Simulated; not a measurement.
Ideal-gas functions of CH6SbSi, SMILES `[CH3][Sb][SiH3]` radical at 298.15 K and 1 bar, from a frequency run at PBE0-D4/def2-TZVP.

Molar mass 167.91 g/mol, point group Cs (symmetry number 1), electronic degeneracy 2, moments of inertia 73.378, 184.783, 249.135 u Å². Harmonic wavenumbers (cm⁻¹, unscaled): 79, 104, 118, 309, 444, 493, 515, 719, 794, 862, 933, 937, 1225, 1449, 1450, 2195, 2205, 2223, 3062, 3156, 3168.

Use S(trans) = R[1.5 ln M + 2.5 ln T − 1.1517]; rotational temperatures θ = 24.2544 K / I; S(rot) = R[ln(√π/σ · √(T³/θAθBθC)) + 1.5]; for each mode x = 1.438777 ν̃/T, S = R[x/(eˣ − 1) − ln(1 − e⁻ˣ)] and H = RT x/(eˣ − 1); 1 cm⁻¹ = 0.0119627 kJ/mol; R = 8.31446 J/(mol·K).

**Question.** By hand: the entropy, in J/(mol·K).

**Answer.** Translation 172.8. Rotation: θ = 0.3305, 0.1313, 0.0974 K, giving 111.0. Vibration, mode by mode: 16.38, 14.13, 13.11, 5.72, 3.41, 2.83, 2.60, 1.19, 0.89, 0.68, 0.51, 0.50, 0.16, 0.06, 0.06, 0.00, 0.00, 0.00, 0.00, 0.00, 0.00, in all 62.2. Electronic 5.8. Sum 351.8 J/(mol·K).

**Question.** By hand: H − E and G − E in kJ/mol, counted from the electronic energy.

**Answer.** Zero-point energy ½ × 26440 × 0.0119627 = 158.1; thermal vibration 9.7; translation, rotation and pV give 4 RT = 9.9. H − E = 177.7 kJ/mol, and G − E = 177.7 − 298.15 × 351.8/1000 = 72.8 kJ/mol.

Vibration gives 18 % of the entropy, 43.6 J/(mol·K) of it from the modes under 150 cm⁻¹: soft modes count most, and the harmonic formula is weakest for them.

Wall-clock times of runs on this molecule (9 atoms): PBE0-D4/def2-TZVP relaxation, 16 s; PBE0-D4/def2-TZVP vibrational analysis, 71 s. They ran on 4 threads (processor not recorded). The program was a development build.
